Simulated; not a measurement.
Someone proposes this structure and relaxes it. [InFCl3]−, start shape: square planar, trans Cl/Cl, Cl/F.

```xyz
5

In     0.0882     0.0000     0.0000
F      2.0387     0.0000     0.0000
Cl     0.0882     2.3916     0.0000
Cl    -2.3034     0.0000     0.0000
Cl     0.0882    -2.3916     0.0000
```
Charge -1, spin multiplicity 1.

**Question.** What does the optimisation end at, by PBE-D3(BJ)/def2-TZVPD with def2 ECPs, restricted?

**Answer.** After 5 energy evaluations the energy has fallen by 1.94 kcal/mol and the intended bonds are there, in a shape that is square planar, trans Cl/Cl, Cl/F. The end point (C2v): first-order saddle, 79i cm⁻¹. The lowest imaginary mode moves mainly F2, Cl3, Cl5. The symmetry of the start probably held the run here.
Displaced along the imaginary mode, the structure relaxes by a further 23.3 kcal/mol and now the bonds are those of the previous point, in a shape that is tetrahedral (now against before: Cl–In 2.40 against 2.44 Å; sorted bond angles differing by up to 72°). The end point (C3v): minimum.

Final distances In1–F2 2.004 Å, In1–Cl3 2.400 Å, In1–Cl4 2.400 Å, In1–Cl5 2.400 Å; angles at In1 108, 108, 108, 110, 110, 110°.

Bonds are judged by distance (1.2 times the sum of covalent radii, 1.32 for bridging hydrogen, 1.5 where pieces are held stiffly; atoms across a flat four-ring of two O, N, S or halogen bridges, and doubly bridged s-block atoms, are not joined).
